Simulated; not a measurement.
Input and output for C7H14 (`C=C(C)C(C)(C)C`).

```yaml
crystal:
  periodic: [false, false, false]
  atoms:
    - {symbol: C, position_ang: [-0.093295, -1.919862, 0.922699]}
    - {symbol: C, position_ang: [0.367902, -0.942625, 0.146642]}
    - {symbol: C, position_ang: [1.607145, -1.165014, -0.669809]}
    - {symbol: C, position_ang: [-0.304768, 0.418762, 0.037408]}
    - {symbol: C, position_ang: [-0.741952, 0.660733, -1.411992]}
    - {symbol: C, position_ang: [-1.535900, 0.524684, 0.930079]}
    - {symbol: C, position_ang: [0.682946, 1.516125, 0.449848]}
    - {symbol: H, position_ang: [0.416843, -2.875976, 0.968735]}
    - {symbol: H, position_ang: [-0.979604, -1.815573, 1.534335]}
    - {symbol: H, position_ang: [1.419524, -1.027400, -1.738143]}
    - {symbol: H, position_ang: [2.402355, -0.466318, -0.395759]}
    - {symbol: H, position_ang: [1.986740, -2.176761, -0.524454]}
    - {symbol: H, position_ang: [0.107772, 0.683862, -2.096811]}
    - {symbol: H, position_ang: [-1.430005, -0.119361, -1.747278]}
    - {symbol: H, position_ang: [-1.254548, 1.623194, -1.491733]}
    - {symbol: H, position_ang: [-1.984045, 1.515501, 0.822125]}
    - {symbol: H, position_ang: [-1.281757, 0.386138, 1.983614]}
    - {symbol: H, position_ang: [-2.293384, -0.214791, 0.659832]}
    - {symbol: H, position_ang: [1.038441, 1.357973, 1.471203]}
    - {symbol: H, position_ang: [1.550604, 1.554053, -0.211426]}
    - {symbol: H, position_ang: [0.194485, 2.493355, 0.407887]}
basis:
  gaussian: {orbitals: def2-SVPD}
magnetization: {spin_polarized: false, initial_magnetization: 2}
hamiltonian: {xc: {name: BLYP}, dispersion: d4}
output: {forces: true}
```

```sh
$ dft run in.yaml --threads 2 --pin off --events-out ev --progress --plain --max-ram 32768MiB --backend cpu
```

Shortened log:

```
Functional definition: BLYP
2079 factors; their error is unknown
mean field evaluation 1: about -7450.3198 eV, gradient 9.3e1 eV
mean field evaluation 2: about -7390.9672 eV, gradient 1.7e2 eV
mean field evaluation 4: about -7472.5334 eV, gradient 1.3e1 eV
mean field evaluation 8: about -7472.9735 eV, gradient 4.4e-1 eV
mean field evaluation 16: about -7472.8577 eV, gradient 1.3e-2 eV
mean field -7472.85767898 eV, -274.6224544175 hartree, gradient 5.3e-5 eV, S^2 2.000000; 3 other end points of the search recorded, 0 dependent functions left out
reference -7472.85813451 eV, -274.6224711581 hartree; 29, 27 occupied and 223, 225 virtual orbitals, 2079 factors
Total energy: -7473.98394454 eV, -274.6638439137 hartree
Atom 0 at    -0.093295    -1.919862     0.922699 Å, force    -3.285625    -7.078090     5.577699 eV/Å
Atom 1 at     0.367902    -0.942625     0.146642 Å, force     3.622659     7.241490    -5.901899 eV/Å
Atom 2 at     1.607145    -1.165014    -0.669809 Å, force    -0.790203    -0.146131     0.631313 eV/Å
Atom 3 at    -0.304768     0.418762     0.037408 Å, force     0.259895    -0.539724     0.053521 eV/Å
Atom 4 at    -0.741952     0.660733    -1.411992 Å, force    -0.108022     0.072215    -0.298641 eV/Å
Atom 5 at    -1.535900     0.524684     0.930079 Å, force    -0.184006     0.033738     0.128395 eV/Å
Atom 6 at     0.682946     1.516125     0.449848 Å, force     0.181944     0.247696     0.080533 eV/Å
Atom 7 at     0.416843    -2.875976     0.968735 Å, force     0.054954    -0.405082     0.137236 eV/Å
Atom 8 at    -0.979604    -1.815573     1.534335 Å, force    -0.286565    -0.153058     0.281751 eV/Å
Atom 9 at     1.419524    -1.027400    -1.738143 Å, force     0.049343     0.117276    -0.710376 eV/Å
Atom 10 at     2.402355    -0.466318    -0.395759 Å, force     0.607819     0.415446     0.028961 eV/Å
Atom 11 at     1.986740    -2.176761    -0.524454 Å, force     0.222962    -0.422078     0.013461 eV/Å
Atom 12 at     0.107772     0.683862    -2.096811 Å, force     0.327911    -0.003881    -0.263159 eV/Å
Atom 13 at    -1.430005    -0.119361    -1.747278 Å, force    -0.270396    -0.288835    -0.142524 eV/Å
Atom 14 at    -1.254548     1.623194    -1.491733 Å, force    -0.242600     0.429058    -0.091226 eV/Å
Atom 15 at    -1.984045     1.515501     0.822125 Å, force    -0.196548     0.344710    -0.004791 eV/Å
Atom 16 at    -1.281757     0.386138     1.983614 Å, force     0.056110    -0.034427     0.418721 eV/Å
Atom 17 at    -2.293384    -0.214791     0.659832 Å, force    -0.323924    -0.259166    -0.078368 eV/Å
Atom 18 at     1.038441     1.357973     1.471203 Å, force     0.140786    -0.047156     0.390786 eV/Å
Atom 19 at     1.550604     1.554053    -0.211426 Å, force     0.337253     0.010300    -0.246738 eV/Å
Atom 20 at     0.194485     2.493355     0.407887 Å, force    -0.173748     0.465698    -0.004653 eV/Å
Dipole moment:     0.023721     0.070618    -0.047895 e Å
```

Hardware: 2 threads of an AMD EPYC 7R13 on a shared host. Wall time 20 s, peak host memory 0.66 GiB.
